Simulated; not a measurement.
A geometry relaxed with PBE0-D3(BJ)/def2-TZVP, charge 0, multiplicity 1:

```xyz
11

C      2.9105     0.1400     0.2524
Si     1.5923    -0.8702    -0.1031
C     -0.1018    -0.3010    -0.2274
C     -1.2544     0.0586    -0.3171
C     -2.6276     0.4968    -0.4217
H      3.9186    -0.2525     0.3166
H      2.8002     1.2033     0.4271
H      1.7482    -2.3184    -0.3404
H     -3.1937    -0.1576    -1.0889
H     -3.1129     0.4864     0.5577
H     -2.6793     1.5146    -0.8160
```

Problem. Write the SMILES and the bond lengths and angles.

Solution. `C=[SiH]C#CC`
Bonds (Å): C1–Si2 1.698, C1–H6 1.084, C1–H7 1.083, Si2–C3 1.791, Si2–H8 1.476, C3–C4 1.211, C4–C5 1.445, C5–H9 1.093, C5–H10 1.093, C5–H11 1.093. Bond angles (°): Si2–C1–H6 121.3, Si2–C1–H7 122.6, H6–C1–H7 116.1, C1–Si2–C3 124.0, C1–Si2–H8 122.4, C3–Si2–H8 113.6, Si2–C3–C4 178.7, C3–C4–C5 179.6, C4–C5–H9 110.8, C4–C5–H10 110.7, C4–C5–H11 110.7, H9–C5–H10 108.1, H9–C5–H11 108.2, H10–C5–H11 108.1.
